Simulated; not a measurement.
Problem. Rf+, 103 electrons, occupied as [Rn] 5f14 6d1.5 7s1.5 (fractional occupations, a model configuration). All-electron calculation, Dirac Kohn-Sham, SOGGA, spin-unpolarised, spherical densities, point nucleus; open shells are shared between the two j in proportion to 2j + 1. Program: a radial shooting solver on a logarithmic mesh with Libxc functionals. Some entries of the table are withheld. Estimate them.

| orbital | occ. | eigenvalue (eV) | <1/r> (bohr^-1) | r(max) (bohr) |
|---|---|---|---|---|
| 1s1/2 | 2 | (1) | 158.3 | 0.006310 |
| 2s1/2 | 2 | -30952.18 | 41.23 | 0.03964 |
| 2p1/2 | 2 | -29931.79 | 40.97 | 0.02710 |
| 2p3/2 | 4 | -22724.96 | 26.31 | 0.03778 |
| 3s1/2 | 2 | -8110.110 | 14.67 | 0.1131 |
| 3p1/2 | 2 | -7652.327 | 14.51 | 0.1038 |
| 3p3/2 | 4 | -5938.922 | 10.61 | 0.1247 |
| 3d3/2 | 4 | -5262.342 | 10.51 | 0.09488 |
| 3d5/2 | 6 | -4945.041 | 9.846 | 0.1002 |
| 4s1/2 | 2 | -2214.711 | (2) | 0.2505 |
| 4p1/2 | 2 | -2002.568 | 6.135 | 0.2456 |
| 4p3/2 | 4 | -1529.200 | 4.800 | 0.2846 |
| 4d3/2 | 4 | -1207.957 | 4.631 | 0.2709 |
| 4d5/2 | 6 | -1126.332 | 4.395 | 0.2814 |
| 4f5/2 | 6 | -702.9892 | 4.167 | 0.2329 |
| 4f7/2 | 8 | -679.7957 | 4.079 | 0.2374 |
| 5s1/2 | 2 | -530.2949 | 2.861 | 0.5054 |
| 5p1/2 | 2 | -441.0994 | 2.741 | (3) |
| 5p3/2 | 4 | -314.0196 | 2.223 | (4) |
| 5d3/2 | 4 | -186.9806 | 2.006 | 0.6197 |
| 5d5/2 | 6 | -168.4934 | 1.909 | 0.6429 |
| 6s1/2 | 2 | -84.7137 | 1.196 | 1.047 |
| 6p1/2 | 2 | -57.1431 | 1.069 | (5) |
| 6p3/2 | 4 | -36.5800 | 0.8432 | (6) |
| 5f5/2 | 6 | -26.3493 | 1.427 | 0.7356 |
| 5f7/2 | 8 | -23.3659 | 1.383 | 0.7515 |
| 7s1/2 | 1.5 | -12.1494 | 0.4139 | 2.660 |
| 6d3/2 | 0.6 | -9.5856 | 0.5404 | 1.825 |
| 6d5/2 | 0.9 | -8.5044 | 0.4997 | 1.955 |

Solution. 
(1) 1s1/2 eigenvalue (eV): -157743.4
(2) 4s1/2 <1/r> (bohr^-1): 6.266
(3) 5p1/2 r(max) (bohr): 0.5143
(4) 5p3/2 r(max) (bohr): 0.5906
(5) 6p1/2 r(max) (bohr): 1.125
(6) 6p3/2 r(max) (bohr): 1.344

The calculation behind this took 0.56 s of wall time on one thread (processor not recorded).
